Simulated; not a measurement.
The numbers below are computed, except where a source is named.
Bk VII, configuration [Rn] 5f5. Code: a radial shooting solver on a logarithmic mesh with Libxc functionals. Model: scalar-relativistic Kohn-Sham, LDA (Slater exchange, Perdew-Wang correlation), spin-polarised, spherical densities, point nucleus; open shells are filled with parallel spins first (spin-orbit coupling, left out, can overturn this in heavy ions).

Unscreened Slater integrals over Kohn-Sham orbitals (eV). They are taken over the spin-up orbitals.

F0(5f,5f): 23.727
F2(5f,5f): 12.097
F4(5f,5f): 8.0074
F6(5f,5f): 5.9189
F0(5f,6p): 18.670
F2(5f,6p): 8.2856
G2(5f,6p): 4.8951
G4(5f,6p): 3.7669
F0(5f,6s): 21.038
G3(5f,6s): 6.3369
F0(5f,5d): 26.734
F2(5f,5d): 13.197
F4(5f,5d): 8.6616
G1(5f,5d): 16.008
G3(5f,5d): 9.9735
G5(5f,5d): 7.1513
F0(6p,6p): 16.444
F2(6p,6p): 9.0760
F0(6p,6s): 17.708
G1(6p,6s): 11.124
F0(6p,5d): 19.816
F2(6p,5d): 6.9612
G1(6p,5d): 2.0222
G3(6p,5d): 1.9763
F0(6s,6s): 19.511
F0(6s,5d): 22.780
G2(6s,5d): 3.9975
F0(5d,5d): 31.364
F2(5d,5d): 16.624
F4(5d,5d): 11.362

Derived for the open shells (J is the average intra-shell exchange parameter used in DFT+U). 5f: F4/F2 = 0.662, F6/F2 = 0.489, J = (286 F2 + 195 F4 + 250 F6)/6435 = 1.010 eV.

The calculation behind this needed 0.19 s of wall time on one thread (processor not recorded).
